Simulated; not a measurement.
Results of a calculation; reference values are marked as such.
Correlation energies from several functionals, in hartree. Species: P3+ [Ne] 3s2; Ir48+ [Ar] 3d10 4s1; As [Ar] 3d10 4s2 4p3. Level of theory: non-relativistic Kohn-Sham, exchange-only B88, spin-polarised, spherical densities, point nucleus (a radial shooting solver on a logarithmic mesh with Libxc functionals). Every spin shell is full or empty, so the densities are truly spherical. Functionals are evaluated on that one density, not self-consistently.

[
 {"functional": "PW92", "P3+": "-1.0002", "Ir48+": "-3.7199", "As": "-2.9252"},
 {"functional": "VWN5", "P3+": "-1.0050", "Ir48+": "-3.7318", "As": "-2.9393"},
 {"functional": "PBE", "P3+": "-0.44081", "Ir48+": "-1.6863", "As": "-1.5559"},
 {"functional": "PBEsol", "P3+": "-0.52373", "Ir48+": "-1.9445", "As": "-1.7827"},
 {"functional": "LYP", "P3+": "-0.51026", "Ir48+": "-1.6417", "As": "-1.5557"},
 {"functional": "PW91", "P3+": "-0.49091", "Ir48+": "-1.9281", "As": "-1.6896"},
 {"functional": "OP (B88)", "P3+": "-0.49146", "Ir48+": "-1.6104", "As": "-1.4950"},
 {"functional": "TPSS", "P3+": "-0.44559", "Ir48+": "-1.6884", "As": "-1.5584"},
 {"functional": "revTPSS", "P3+": "-0.45740", "Ir48+": "-1.6993", "As": "-1.5836"},
 {"functional": "SCAN", "P3+": "-0.44710", "Ir48+": "-1.6928", "As": "-1.5681"},
 {"functional": "r2SCAN", "P3+": "-0.45112", "Ir48+": "-1.6995", "As": "-1.5793"}
]

Cost: 3 timed runs behind this needed 0.09 to 0.16 s of wall time each, on one thread (processor not recorded).
